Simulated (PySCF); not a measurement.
Compounds:
1. SMILES O(C)[C@@H](C)[SiH2]Cl, C₃H₉ClOSi
2. SMILES C[SiH](C)O[SiH](P)P, C₂H₁₂OP₂Si₂
3. `C=C(C)[SiH2][C@H](F)C(F)(F)F`, C₅H₈F₄Si
4. `C=Cc1ccc(CO)cc1C`, C₁₀H₁₂O
5. SMILES CC[Si](P)(P)O[SiH3], C₂H₁₂OP₂Si₂
6. `InChI=1S/C7H15NO2/c1-5(2)10-6(3)7(9)8-4/h5-6H,1-4H3,(H,8,9)/t6-/m0/s1`

All values are calculated (PySCF 2.14.0 with density-fitted response routines): structure optimised with GFN2-xTB, PBE0/pcSseg-1 with gauge-including orbitals. Single conformer, one averaged value for each set of equivalent atoms, relativity neglected, no solvent.

Scale: ¹H (σref 31.72), ¹³C (σref 186.93) vs TMS (reference shieldings calculated alike). Acid and N–H amide carbonyl carbons lie up to 10 ppm further downfield in solution (hydrogen bonding). Shifts are as computed. Against solution values, carbons near 30 ppm lie about +3 ppm off and those near 130 ppm about +5 ppm. Of 1211 compounds with measured shifts, 218 miss one by over three times the rms of a fit or turn the order of signals round; such compounds aren't used in these exercises. OH and NH positions are gas-phase values without hydrogen bonding to other molecules.

Task: Which show a ¹³C signal between 160 and 185 ppm?

Result: 6 (175.6: amide carbonyl carbon).

Task: Which show a ¹³C signal between 100 and 160 ppm?

Result: 3 (149.4, 138.3, 133.9: fully substituted alkene carbon, terminal =CH2 carbon, CF3 carbon); 4 (146.0, 144.5, 141.1, 140.9: substituted aromatic carbon, alkene CH).

Task: Which show a ¹H signal between 4.5 and 6.5 ppm from a carbon-bound hydrogen?

Result: 3 (6.21, 5.85, 5.00: hydrogen on a terminal =CH2 carbon, hydrogen on an sp3 CH bonded to F and Si); 4 (5.90, 5.55, 5.22: hydrogen on a terminal =CH2 carbon, hydrogen on an sp3 CH2 bonded to O, on an aromatic ring).

Task: Which give exactly 7 ¹³C signals?

Result: 6 (δ 175.6, 79.4, 73.6, 26.1, 25.5, 23.2, 21.8).

Cost: 6 timed runs behind this (PBE0/pcSseg-1 NMR shielding; inputs of 15 to 25 atoms) took 29 to 86 s of wall time each (median 57 s), on one thread of various Arm Neoverse and Intel Xeon processors (where recorded). Some hosts were shared with other jobs, which can slow a run.
